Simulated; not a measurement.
Reactions of C₃H₆AlNO (`N[C]([AlH2])=CC=O`).

Calculated with an electronic-structure code (gas phase, PBE0-D4/def2-TZVP geometries, no zero-point term in ΔE). CCSD(T)/CBS is the MP2 limit (def2-TZVPP, def2-QZVPP) plus CCSD(T) − MP2 in def2-TZVPP, frozen cores. Double bonds are as drawn, so ΔE can hold a change between cis and trans. Functionals use def2-TZVPP. Elements past krypton have def2 core potentials. For Ga, Sb, Se, Sn outer-core shells are correlated without core-valence functions, which leaves a few kJ/mol of doubt a bond. Scalar relativity is left out up to krypton. Each species was taken in one conformer, which may not be the lowest. Close contacts that the SMILES don't draw, and that count in the energies: H···Al 1.95 Å in `CB[NH][AlH2]`.

```csv
reaction,ωB97M-V (kJ/mol),PBE0-D4 (kJ/mol),HF/CBS(def2) (kJ/mol),CCSD(T)/CBS(def2) (kJ/mol)
`N/[C]([AlH2])=C\C=O` + `[SH][SnH3]` → `[AlH2][S][SnH3]` + `N/C=C/C=O`,-140,-143,-150,-142
`N/[C]([AlH2])=C\C=O` + `CBN` → `CB[NH][AlH2]` + `N/C=C/C=O`,-88,-89,-87,-88
`N/[C]([AlH2])=C\C=O` + `N[SiH2]F` → `F[SiH2][NH][AlH2]` + `N/C=C/C=O`,-116,-113,-130,-116
`N/[C]([AlH2])=C\C=O` + `N=C[SeH]` → `[AlH2]/[N]=C\[SeH]` + `N/C=C/C=O`,-109,-111,-122,-108
`N/[C]([AlH2])=C\C=O` + `[NH2][SbH2]` → `O=C[NH][SbH2]` + `C=[C](N)[AlH2]`,-51,-47,-49,-48
`N/[C]([AlH2])=C\C=O` + `SBS` → `[AlH2][S]BS` + `N/C=C/C=O`,-113,-119,-121,-115
`N/[C]([AlH2])=C\C=O` + `[NH2][GaH][SiH3]` → `[NH2][GaH][SiH2]C=O` + `C=[C](N)[AlH2]`,35,43,37,33
`N/[C]([AlH2])=C\C=O` + `[OH][GaH2]` → `[AlH2][O][GaH2]` + `N/C=C/C=O`,-165,-159,-192,-163
```

Largest T1 diagnostic: 0.017, for `O=C[NH][SbH2]`.

Wall times of runs on species here (5 to 12 atoms): PBE0-D4/def2-TZVPP single point (19 runs), 1 to 4.7 s each on 2 to 4 threads; B97M-V/def2-TZVPP single point (17 runs), 2.5 to 15 s each on 2 threads; PBE0-D4/def2-TZVP relaxation (19 runs), 5.5 s to 2.9 min each on 2 to 4 threads; PBE0-D4/def2-TZVP vibrational analysis (17 runs), 25 s to 3 min each on 2 threads. They ran on various Arm Neoverse and Intel Xeon processors (where recorded). Some hosts were shared, and the program was a development build.
